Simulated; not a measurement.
The numbers below are computed, except where a source is named.
All-electron atom: Cf95+ in [He] 2s1.

Code: a radial shooting solver on a logarithmic mesh with Libxc functionals. Model: non-relativistic Kohn-Sham, PBE, spin-polarised, spherical densities, point nucleus; open shells are filled with parallel spins first (spin-orbit coupling, left out, can overturn this in heavy ions); relativity is left out, which matters for an element this heavy.

Energy parts (hartree):
part                       energy
total                 -10703.6916
kinetic                10703.6326
electron-nucleus      -21507.7690
Hartree                  169.8996
exchange-correlation     -69.4547

Orbitals (lengths in bohr, moments of r in powers of bohr; r(max) is where P^2 peaks):
orbital  occ.  eigenvalue (hartree)  <1/r>   r(max)
1s up       1             -4698.760  97.65  0.01023
1s down     1             -4697.714  97.65  0.01023
2s up       1             -1156.424  24.16  0.05401
2p up       0             -1149.421  24.10  0.04153
3s up       0             -509.9709  10.70   0.1354

The highest occupied level is 2s up at -31468 eV. The density falls to 0.001 e/bohr^3 at r = 0.23 bohr. Spin moment in Bohr magnetons: 1. For comparison, the ionisation energy in NIST's Atomic Spectra Database is 38444 eV (theoretical). In exact Kohn-Sham theory the highest level is minus the ionisation energy, but local and semilocal functionals leave it too shallow, through self-interaction and a potential that decays too fast; potentials with the right tail come closer. Virial ratio -V/T = 2.00001. The electron density at the nucleus is 6.314e+05 e/bohr^3. Summed over all electrons, <r^2> = 0.005115 bohr^2, which gives a Langevin (diamagnetic) susceptibility term of -0.00405 x 10^-6 cm^3/mol. The spin density at the nucleus is 36434 e/bohr^3 (1s 27, 2s 36407).

Time and hardware: the run behind this took 0.05 s of wall time on one thread (processor not recorded).
